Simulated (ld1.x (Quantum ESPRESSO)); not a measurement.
# Building the PAW potential for sulfur (PBE, scalar-relativistic).

* Element: S (Z = 16)
* Generator: ld1.x (Quantum ESPRESSO) 7.5
* Type: PAW
* Functional: PBE
* Relativity: scalar-relativistic
* Frozen core: [Ne]
* Valence charge: 6
* Reference configuration: 3s1 3p5
* Partial waves: 3s (bound): rcut 1.00, rcutus 1.10 bohr; 3s channel at 0.7 Ry: rcut 1.00, rcutus 1.10 bohr; 3p (bound): rcut 1.15, rcutus 1.50 bohr; 3p channel at -0.05 Ry: rcut 1.15, rcutus 1.50 bohr; 3d channel at 0.5 Ry: rc 1.50 bohr
* Local potential: the d channel
* Core correction: a·sin(br)/r model core inside 0.80 bohr
* Augmentation charge: PSQ, inside the norm-conserving radii

All-electron outer shells of the reference configuration (PBE, scalar-relativistic, ld1.x):

```
shell  level (eV)  outermost node (bohr)  outermost maximum (bohr)
   2s     -213.15                   0.13                      0.39
   2p     -157.93                      –                      0.33
   3s      -17.93                   0.60                      1.40
   3p       -7.56                   0.58                      1.59
```

Does this generation succeed?

No. ld1.x (Quantum ESPRESSO) 7.5 stopped with "run_pseudo: Errors in PS-KS equation": the pseudo-atom solver did not find the valence states with the expected number of nodes, which is the usual sign of a ghost state. Before that it printed "Warning: n=1, l=0 expected 0 nodes, found 1".

The run behind this lasted 0.47 s of wall time on one thread (processor not recorded).
